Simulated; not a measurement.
Computed with an electronic-structure code on PBE0-D4/def2-TZVP structures; ΔE is electronic, products minus reactants. CCSD(T)/CBS adds triple-zeta CCSD(T) − MP2 to the extrapolated MP2 energy (def2 sets, frozen cores). Functionals use def2-TZVPP. Elements past krypton have def2 core potentials. For Hf, In outer-core shells are correlated without core-valence functions, which leaves a few kJ/mol of doubt a bond. Each species was taken in one conformer, which may not be the lowest.

Consider the redistribution: `CC(C)[NH][Hf]([F])([Cl])[Cl]` + `[NH2][InH][Cl]` → `[NH2][Hf]([F])([Cl])[Cl]` + `CC(C)[NH][InH][Cl]`.

| level | ΔE (kJ/mol) |
| --- | --- |
| ωB97X-V | 5.5 |
| B2PLYP | 4.3 |
| MP2/def2-TZVPP | 8.0 |
| CCSD(T)/def2-TZVPP | 7.2 |

Task: What does CCSD(T)/CBS give? (Estimate.)

Result: Computed: +3.4 kJ/mol. The listed levels differ from it by 2.1, 0.9, 4.6, 3.8 kJ/mol.

Largest T1 diagnostic among the species: 0.014.

In def2-TZVPP, CCSD(T) changes the Hartree–Fock value by +3.7 kJ/mol (the triples alone add +0.7 kJ/mol) and MP2 changes it by +4.6 kJ/mol.

CCSD(T)/CBS has its own doubt, a few kJ/mol and more with outer-core shells, so smaller differences from it don't rank the levels.

Wall times of runs on species here: PBE0-D4/def2-TZVP vibrational analysis (3 runs), 2 to 2.4 min each. They ran on 2 to 4 threads of AMD EPYC 7R13 or Intel Xeon Platinum 8259CL (where recorded), plus one NVIDIA H100 GPU for one of the runs. Some shared hosts and GPUs; development build.
